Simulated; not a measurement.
Worked example: C3H7ClMg + NH3 → C3H9MgN + HCl

Gas-phase species: C3H7ClMg `C[CH](C)[Mg][Cl]`, singlet; NH3 (ammonia) `N`, singlet; C3H9MgN `C[CH](C)[Mg][NH2]`, singlet; HCl (hydrogen chloride), singlet. The partners trade Cl for NH2: Mg–Cl and H–NH2 bonds give way to Mg–NH2 and H–Cl.

Shapes, held fixed at every level: PBE0-D4/def2-TZVP. Programs: an electronic-structure code. Electronic energies: no zero-point or thermal term.

At CCSD(T)/def2-TZVPP; 1 Eh = 2625.50 kJ/mol:

| species | energy (Eh) |
| --- | --- |
| C3H7ClMg | -777.919571 |
| NH3 | -56.475945 |
| C3H9MgN | -374.007839 |
| HCl | -460.331246 |

Problem. Work out ΔE of the reaction at this level.

Solution. 
1. Products less reactants: (-374.007839) + (-460.331246) − [(-777.919571) + (-56.475945)] = 0.056431 Eh = +148.2 kJ/mol.

Other levels give +143.8 (SPW92/def2-TZVPP) to +158.2 kJ/mol (CCSD/def2-SVP). No measured value is set beside it here. Outer-core shells of Mg are correlated, in sets that cover them unevenly. Sets without diffuse functions underbind ionic bonds of s-block metals.

Time and hardware: 35 timed runs behind this (inputs of 2 to 14 atoms) needed 0.1 s to 3.8 min of wall time each (median 1.5 s), on 2 to 4 threads of various AMD EPYC and Arm Neoverse processors (where recorded). Some hosts were shared, and the program was a development build.
